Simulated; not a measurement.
Sg+, 105 electrons, occupied as [Rn] 5f14 6d2 7s2 7p1 (not the ground configuration).

Method: Dirac Kohn-Sham, PBE, spin-unpolarised, spherical densities, finite nucleus; open shells are shared between the two j in proportion to 2j + 1; Fermi nuclear charge, rms radius 5.97 fm (estimated from 0.836 A^(1/3) + 0.57 fm); computed with a radial shooting solver on a logarithmic mesh with Libxc functionals.

Energy parts (eV):
total: -1108730.66
kinetic: 1495465.97
electron-nucleus: -2988720.61
Hartree: 401622.99
exchange-correlation: -17099.01

Orbitals (lengths in bohr, moments of r in powers of bohr):
orbital      occ.  eigenvalue (eV)   <1/r>      <r^2>       <r^4>
1s1/2           2        -165128.8   162.6  0.0001705   8.828e-08
2s1/2           2        -32684.09   42.71   0.002446  0.00001101
2p1/2           2        -31753.26   42.99   0.001613   5.923e-06
2p3/2           4        -23782.57   26.91   0.002764  0.00001509
3s1/2           2        -8620.901   15.19    0.01601   0.0003930
3p1/2           2        -8175.477   15.16    0.01410   0.0003217
3p3/2           4        -6272.843   10.88    0.02008   0.0006321
3d3/2           4        -5574.606   10.79    0.01479   0.0003853
3d5/2           6        -5227.749   10.07    0.01633   0.0004606
4s1/2           2        -2386.332   6.495    0.07237    0.007492
4p1/2           2        -2173.171   6.403    0.07072    0.007322
4p3/2           4        -1643.416   4.944    0.09543     0.01318
4d3/2           4        -1309.682   4.774    0.09162     0.01279
4d5/2           6        -1219.379   4.522    0.09888     0.01483
4f5/2           6        -780.0153   4.298    0.08676     0.01285
4f7/2           8        -754.1040   4.203    0.09001     0.01377
5s1/2           2        -587.5413   2.978     0.2874      0.1150
5p1/2           2        -495.7276   2.870     0.3018      0.1289
5p3/2           4        -351.3922   2.304     0.4068      0.2344
5d3/2           4        -217.4042   2.091     0.4751      0.3351
5d5/2           6        -196.4341   1.986     0.5156      0.3955
6s1/2           2        -102.5656   1.269      1.306       2.427
6p1/2           2         -72.7157   1.151      1.556       3.540
6p3/2           4         -47.2847  0.9096      2.290       7.790
5f5/2           6         -44.0468   1.543     0.8567       1.347
5f7/2           8         -40.3389   1.500     0.9064       1.524
7s1/2           2         -15.9738  0.4677      8.264       100.7
6d3/2         0.8         -15.3911  0.6406      4.629       36.53
6d5/2         1.2         -13.6422  0.5975      5.278       47.78
7p1/2    0.333333         -10.1009  0.3848      12.05       221.5
7p3/2    0.666667          -7.4735  0.3126      17.84       481.5

The highest occupied level is 7p3/2 at -7.474 eV. The electron density at the nucleus is 2.053e+07 e/bohr^3. Summed over all electrons, <r^2> = 80.74 bohr^2, which gives a Langevin (diamagnetic) susceptibility term of -63.9 x 10^-6 cm^3/mol.

Run time: the calculation behind this needed 0.29 s of wall time on one thread (processor not recorded).
